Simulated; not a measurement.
Valence configurations of Am IV (all share [Rn]). Calculated with a radial shooting solver on a logarithmic mesh with Libxc functionals: scalar-relativistic Kohn-Sham, PBE, spin-polarised, spherical densities, point nucleus; open shells are filled with parallel spins first (spin-orbit coupling, left out, can overturn this in heavy ions). Energies are relative to 5f6; eigenvalues in eV for spin up.

[
 {"valence": "5f6", "E (eV)": "0.000", "moment (Bohr magnetons)": "6", "e(5f)": "-30.906", "e(6d)": "-", "e(7p)": "-", "e(7s)": "-"},
 {"valence": "5f5.5 7p0.5", "E (eV)": "7.630", "moment (Bohr magnetons)": "6", "e(5f)": "-34.502", "e(6d)": "-", "e(7p)": "-18.066", "e(7s)": "-"},
 {"valence": "5f5 6d1", "E (eV)": "8.629", "moment (Bohr magnetons)": "6", "e(5f)": "-34.905", "e(6d)": "-25.167", "e(7p)": "-", "e(7s)": "-"},
 {"valence": "5f5 7s1", "E (eV)": "9.542", "moment (Bohr magnetons)": "6", "e(5f)": "-36.828", "e(6d)": "-", "e(7p)": "-", "e(7s)": "-25.428"},
 {"valence": "5f5 7p1", "E (eV)": "16.495", "moment (Bohr magnetons)": "6", "e(5f)": "-38.168", "e(6d)": "-", "e(7p)": "-19.258", "e(7s)": "-"},
 {"valence": "5f4 6d1 7s1", "E (eV)": "21.233", "moment (Bohr magnetons)": "6", "e(5f)": "-41.020", "e(6d)": "-28.132", "e(7p)": "-", "e(7s)": "-26.438"},
 {"valence": "5f4 7s2", "E (eV)": "24.229", "moment (Bohr magnetons)": "4", "e(5f)": "-43.032", "e(6d)": "-", "e(7p)": "-", "e(7s)": "-26.886"},
 {"valence": "5f4 7s1 7p1", "E (eV)": "30.594", "moment (Bohr magnetons)": "6", "e(5f)": "-44.356", "e(6d)": "-", "e(7p)": "-20.689", "e(7s)": "-28.238"},
 {"valence": "5f4 7p2", "E (eV)": "38.090", "moment (Bohr magnetons)": "6", "e(5f)": "-45.653", "e(6d)": "-", "e(7p)": "-21.410", "e(7s)": "-"},
 {"valence": "5f3 6d1 7s2", "E (eV)": "39.618", "moment (Bohr magnetons)": "4", "e(5f)": "-47.391", "e(6d)": "-30.750", "e(7p)": "-", "e(7s)": "-27.846"}
]

NIST lists [Rn] 5f6 as the ground configuration; this level of theory agrees among the configurations tried. The energies are those of spherical high-spin densities, not of single terms.

Cost: 10 timed runs behind this took 0.37 to 0.4 s of wall time each (median 0.39 s), on one thread (processor not recorded).
